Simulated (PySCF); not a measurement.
C₄H₁₂Al₂F₂, singlet, geometry from GFN2-xTB (such geometries of metal compounds can be far from the true shape); WB97X/STO-3G (PySCF).

The PySCF input:
```python
from pyscf import gto, scf, dft

mol = gto.M(
    atom='''
Al    1.439670   -0.013625    0.019492
Al   -1.439209    0.013109   -0.019036
F     0.011852    1.166858    0.004279
C     2.186343   -0.026599    1.855478
H     1.907402   -0.917632    2.427831
H     1.870605    0.833356    2.455638
H     3.278521   -0.003649    1.833993
C     2.151819   -0.014332   -1.830677
H     2.837957   -0.844466   -2.018567
H     2.710634    0.895459   -2.067418
H     1.353767   -0.092715   -2.578612
F    -0.011747   -1.167244    0.001135
C    -2.159991    0.020464    1.827635
H    -2.815573   -0.831475    2.027290
H    -2.753953    0.912514    2.044904
H    -1.363778   -0.015084    2.580741
C    -2.178706    0.021340   -1.858001
H    -1.963343   -0.898479   -2.411825
H    -1.799472    0.844376   -2.473083
H    -3.266493    0.122737   -1.842145
''',
    basis='sto-3g',
    charge=0,
    spin=0,
    verbose=5,
)

mf = dft.RKS(mol)
mf.xc = 'wb97x'
mf.grids.radi_method = dft.radi.gauss_chebyshev
mf.kernel()
```

It wrote (shortened):

```
PySCF version 2.14.0

[INPUT] verbose = 5
[INPUT] max_memory = 4000
[INPUT] num. atoms = 20
[INPUT] num. electrons = 80
[INPUT] charge = 0
[INPUT] spin (= nelec alpha-beta = 2S) = 0
[INPUT] symmetry False subgroup None
[INPUT] Mole.unit = angstrom
[INPUT] Symbol           X                Y                Z      unit          X                Y                Z       unit  Magmom
[...]
[INPUT] ---------------- BASIS SET ----------------
[INPUT] l, kappa, [nprim/nctr], expnt,             c_1 c_2 ...
[INPUT] Al
[...]
                                64.01186067       0.5353281423
                                17.32410761       0.4446345422
[...]
                                4.391813233       0.3995128261
                                1.42835397        0.7001154689
[...]
                                0.3893265318      0.2255954336
                                0.1523797659      0.900398426
[...]
                                4.391813233       0.6076837186
                                1.42835397        0.3919573931
[...]
                                0.3893265318      0.5951670053
                                0.1523797659      0.462001012
[INPUT] C
[...]
                                13.045096         0.53532814
                                3.5305122         0.44463454
[...]
                                0.6834831         0.39951283
                                0.2222899         0.70011547
[...]
                                0.6834831         0.60768372
                                0.2222899         0.39195739
[INPUT] F
[...]
                                30.360812         0.53532814
                                8.2168207         0.44463454
[...]
                                1.5022812         0.39951283
                                0.4885885         0.70011547
[...]
                                1.5022812         0.60768372
                                0.4885885         0.39195739
[INPUT] H
[...]
                                0.62391373        0.53532814
                                0.1688554         0.44463454

nuclear repulsion = 557.850601689879
number of shells = 40
number of NR pGTOs = 180
number of NR cGTOs = 60
basis = sto-3g
ecp = {}

******** <class 'pyscf.dft.rks.RKS'> ********
method = RKS
initial guess = minao
damping factor = 0
level_shift factor = 0
DIIS = <class 'pyscf.scf.diis.CDIIS'>
diis_start_cycle = 1
diis_space = 8
diis_damp = 0
SCF conv_tol = 1e-09
SCF conv_tol_grad = None
[...]
   0.61877222   0.62313559   0.62641354   0.62746439   0.64061153
   0.64434706   0.64640083   0.65471868   0.6593735    0.6679203 ]
nelec by numeric integration = 79.99998923393991
E1 = -2270.9237171380128  E2 = 879.2635975099585  Ecoul = 964.2207946091428  Exc = -84.95719709918433
cycle= 7 E= -833.809517938176  delta_E= -2.43e-08  |g|= 2.74e-05  |ddm|= 0.000474
[...]
  mo_energy =
[-55.45100546 -55.45090911 -24.37380659 -24.3733633   -9.9992861
  -9.99919941  -9.99786477  -9.99785612  -4.0794175   -4.0785396
  -2.56933289  -2.56899305  -2.56857689  -2.56672794  -2.56261404
  -2.56154614  -1.19221365  -1.15766978  -0.74869123  -0.74837447
  -0.74261624  -0.74046345  -0.49751175  -0.45396242  -0.44953107
  -0.4422324   -0.44103077  -0.4406365   -0.43966088  -0.43683239
  -0.43600319  -0.43360287  -0.39561468  -0.37306856  -0.35563473
  -0.32095505  -0.31979573  -0.31345305  -0.30373458  -0.27234824
   0.31686242   0.32429849   0.35845603   0.40444255   0.43586968
   0.49468232   0.57534844   0.58032936   0.59351804   0.5945264
   0.61877289   0.62313435   0.62641358   0.62746359   0.64061349
   0.64434671   0.6464008    0.6547193    0.65937225   0.66791725]
nelec by numeric integration = 79.99998923382361
E1 = -2270.9236985245325  E2 = 879.263578895738  Ecoul = 964.2207715916352  Exc = -84.95719269589723
cycle= 8 E= -833.809517938916  delta_E= -7.4e-10  |g|= 6.76e-06  |ddm|= 8.84e-05
[...]
  mo_energy =
[-55.45100365 -55.4509073  -24.3738071  -24.37336387  -9.99928369
  -9.99919683  -9.99786855  -9.9978599   -4.07941565  -4.07853775
  -2.56933104  -2.5689912   -2.56857503  -2.56672609  -2.56261222
  -2.56154432  -1.19221365  -1.15766989  -0.74869116  -0.74837445
  -0.74261656  -0.74046374  -0.49751121  -0.45396255  -0.44953098
  -0.44223238  -0.44103056  -0.44063641  -0.4396611   -0.43683262
  -0.43600357  -0.4336032   -0.39561435  -0.3730684   -0.35563414
  -0.32095513  -0.31979538  -0.31345292  -0.30373427  -0.27234813
   0.31686323   0.32429879   0.35845632   0.40444278   0.43587008
   0.49468254   0.57534851   0.58032921   0.59351787   0.59452615
   0.61877269   0.62313443   0.62641349   0.6274638    0.64061302
   0.64434693   0.64640085   0.65471882   0.65937229   0.66791746]
nelec by numeric integration = 79.99998923386502
E1 = -2270.9237023282626  E2 = 879.2635826994418  Ecoul = 964.2207764996898  Exc = -84.95719380024798
Extra cycle  E= -833.809517938942  delta_E= -2.61e-11  |g|= 2.72e-06  |ddm|= 1.62e-05
converged SCF energy = -833.809517938942
```
